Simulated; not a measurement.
```yaml
crystal:
  periodic: [false, false, false]
  atoms:
    - {symbol: Hf, position_ang: [0.306503, -0.073012, -0.094600]}
    - {symbol: C, position_ang: [-1.672004, 0.122655, 1.589331]}
    - {symbol: C, position_ang: [-0.604385, 1.244240, 1.884669]}
    - {symbol: C, position_ang: [0.642999, 0.581895, 2.391848]}
    - {symbol: C, position_ang: [0.438788, -0.830339, 2.378560]}
    - {symbol: C, position_ang: [-0.951418, -1.052697, 1.908261]}
    - {symbol: H, position_ang: [-2.557962, 0.487807, 1.269299]}
    - {symbol: H, position_ang: [-0.839336, 2.146153, 1.874076]}
    - {symbol: H, position_ang: [1.164269, 0.887580, 2.760128]}
    - {symbol: H, position_ang: [1.028402, -1.656746, 2.520032]}
    - {symbol: H, position_ang: [-1.242759, -2.103730, 1.460166]}
    - {symbol: C, position_ang: [-1.458226, -0.521569, -1.641687]}
    - {symbol: C, position_ang: [-0.295680, -1.190577, -2.083484]}
    - {symbol: C, position_ang: [0.814105, -0.149613, -2.510506]}
    - {symbol: C, position_ang: [-0.062251, 1.138184, -2.206657]}
    - {symbol: C, position_ang: [-1.198929, 0.713699, -1.510166]}
    - {symbol: H, position_ang: [-2.304597, -1.272457, -1.310260]}
    - {symbol: H, position_ang: [-0.107619, -2.116957, -2.282032]}
    - {symbol: H, position_ang: [1.620571, -0.268080, -2.817338]}
    - {symbol: H, position_ang: [0.347618, 2.123679, -2.384815]}
    - {symbol: H, position_ang: [-2.065422, 1.446947, -1.367251]}
    - {symbol: C, position_ang: [1.714953, 1.826637, 0.018548]}
    - {symbol: N, position_ang: [2.485815, 2.808582, 0.068041]}
    - {symbol: C, position_ang: [1.794896, -1.651283, -0.093931]}
    - {symbol: N, position_ang: [2.556859, -2.693008, -0.093389]}
basis:
  gaussian: {orbitals: def2-TZVP, fitting: {mean_field: def2-universal-jkfit}}
total_charge: -1
magnetization: {spin_polarized: true, initial_magnetization: 1}
hamiltonian: {xc: {name: wPBEh}}
output: {forces: true}
```

```sh
$ dft run in.yaml --threads 2 --pin off --events-out ev --progress --plain --max-ram 22528MiB --backend cuda --devices 0, --max-vram 18GiB
```

Output, abridged:

```
Functional definition: wPBEh
1461 factors; integrals over basis functions are off by at most 4.2e-1 eV
1461 factors; integrals over basis functions are off by at most 2.2e-7 eV
mean field evaluation 1: about -16848.3928 eV, gradient 7.0e1 eV
mean field evaluation 2: about -16776.1426 eV, gradient 1.4e2 eV
mean field evaluation 4: about -16870.1732 eV, gradient 2.1e1 eV
mean field evaluation 8: about -16872.1086 eV, gradient 6.0e-1 eV
mean field evaluation 16: about -16872.1297 eV, gradient 1.5e-2 eV
mean field -16872.12965607 eV, -620.0393285203 hartree, gradient 7.1e-5 eV, S^2 0.764685; 0 other end points of the search recorded, 0 dependent functions left out
reference -16872.12971366 eV, -620.0393306369 hartree; 55, 54 occupied and 479, 480 virtual orbitals, 1461 factors
Total energy: -16872.12971366 eV, -620.0393306369 hartree
Atom 0 at     0.306503    -0.073012    -0.094600 Å, force     1.581471     1.752409     3.074349 eV/Å
Atom 1 at    -1.672004     0.122655     1.589331 Å, force     7.797565     2.207698     2.162917 eV/Å
Atom 2 at    -0.604385     1.244240     1.884669 Å, force     1.542175   -11.762099     0.611844 eV/Å
Atom 3 at     0.642999     0.581895     2.391848 Å, force   -36.010517   -19.936653   -22.918525 eV/Å
Atom 4 at     0.438788    -0.830339     2.378560 Å, force    -4.558253     2.888214    -1.716784 eV/Å
Atom 5 at    -0.951418    -1.052697     1.908261 Å, force     0.229535    -2.595110    -1.679596 eV/Å
Atom 6 at    -2.557962     0.487807     1.269299 Å, force    -2.962107     0.022851    -1.101101 eV/Å
Atom 7 at    -0.839336     2.146153     1.874076 Å, force    -1.622734     8.123040    -0.109281 eV/Å
Atom 8 at     1.164269     0.887580     2.760128 Å, force    33.545956    20.004788    22.317325 eV/Å
Atom 9 at     1.028402    -1.656746     2.520032 Å, force     1.761318    -1.420299     0.590104 eV/Å
Atom 10 at    -1.242759    -2.103730     1.460166 Å, force     0.360190     1.950486     1.427917 eV/Å
Atom 11 at    -1.458226    -0.521569    -1.641687 Å, force    -1.412748   -11.185168    -0.167996 eV/Å
Atom 12 at    -0.295680    -1.190577    -2.083484 Å, force     2.309612     6.296275    -1.150745 eV/Å
Atom 13 at     0.814105    -0.149613    -2.510506 Å, force   -19.887497     3.366904     7.444293 eV/Å
Atom 14 at    -0.062251     1.138184    -2.206657 Å, force     4.249719    -2.840573    -0.912606 eV/Å
Atom 15 at    -1.198929     0.713699    -1.510166 Å, force    -3.585419    10.564995    -2.062548 eV/Å
Atom 16 at    -2.304597    -1.272457    -1.310260 Å, force     1.356202     2.350529    -0.431604 eV/Å
Atom 17 at    -0.107619    -2.116957    -2.282032 Å, force     0.539309    -5.702435    -0.762367 eV/Å
Atom 18 at     1.620571    -0.268080    -2.817338 Å, force    13.109871    -1.839658    -5.067006 eV/Å
Atom 19 at     0.347618     2.123679    -2.384815 Å, force    -0.380291     0.064927     0.430234 eV/Å
Atom 20 at    -2.065422     1.446947    -1.367251 Å, force     1.540456    -0.766285     0.374251 eV/Å
Atom 21 at     1.714953     1.826637     0.018548 Å, force     4.646549     5.184804     0.039936 eV/Å
Atom 22 at     2.485815     2.808582     0.068041 Å, force    -4.791106    -5.853376    -0.266398 eV/Å
Atom 23 at     1.794896    -1.651283    -0.093931 Å, force     6.066745    -8.402802    -0.141579 eV/Å
Atom 24 at     2.556859    -2.693008    -0.093389 Å, force    -5.426001     7.526537     0.014965 eV/Å
Dipole moment:    -1.967224    -0.099925    -0.111834 e Å
```

Hardware: 2 threads of AMD EPYC 7R13 on a shared host and a share (18 GiB) of an NVIDIA H100 80GB HBM3. Wall time 11 s, peak host memory 1.2 GiB.

In the def2 sets Hf takes a core potential; there is no spin–orbit coupling. The highest occupied level of an anion often lies above zero with these methods, and sets without diffuse functions describe the outer electron poorly.

The dipole of an ion depends on the origin.
